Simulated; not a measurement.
System: C$_{3}$H$_{8}$Se$_{2}$, net charge 0, singlet state. 
Coordinates optimised at B3LYP-D3(BJ)/def2-TZVP:
```xyz
13

C     -1.1982    -0.0235    -1.5784
C     -0.0861    -0.3270    -0.5828
C      0.8074    -1.4612    -1.0681
Se    -0.8423    -0.9289     1.1632
Se     0.9568     1.3635    -0.3885
H     -1.8021    -0.9171    -1.7410
H     -1.8540     0.7701    -1.2223
H     -0.7723     0.2838    -2.5379
H      1.6188    -1.6634    -0.3700
H      0.2215    -2.3764    -1.1923
H      1.2448    -1.1997    -2.0324
H     -1.5210     0.3423     1.4561
H      1.8355     0.8527     0.6740
```
Charge 0, spin multiplicity 1.

Quantity: vertical ionisation energy (to the doublet state of charge +1; each state is the SCF solution reached for its spin; for the doublet the Hartree-Fock reference is unstable and T1 is 0.017), in eV. Cores are frozen in the correlated levels unless marked. Open shells are spin-unrestricted. Spin-orbit coupling is left out. Frozen are the shells of the preceding noble gas and the d and f shells that filled before the atom's block. No relativistic terms. 

```json
[
 {"level": "SVWN5/def2-TZVPD", "program": "unnamed code", "vertical ionisation energy (eV)": "8.13"},
 {"level": "r2SCAN/def2-TZVPD", "program": "unnamed code", "vertical ionisation energy (eV)": "8.10"},
 {"level": "wB97M-V/def2-TZVPD", "program": "unnamed code", "vertical ionisation energy (eV)": "8.50"},
 {"level": "wB97X-V/def2-TZVPD", "program": "unnamed code", "vertical ionisation energy (eV)": "8.55"},
 {"level": "CCSD/aug-cc-pVDZ", "program": "unnamed code", "vertical ionisation energy (eV)": "(withheld)"}
]
```

Q: What belongs in the gaps?

A: 
- CCSD/aug-cc-pVDZ, vertical ionisation energy (eV): 8.34
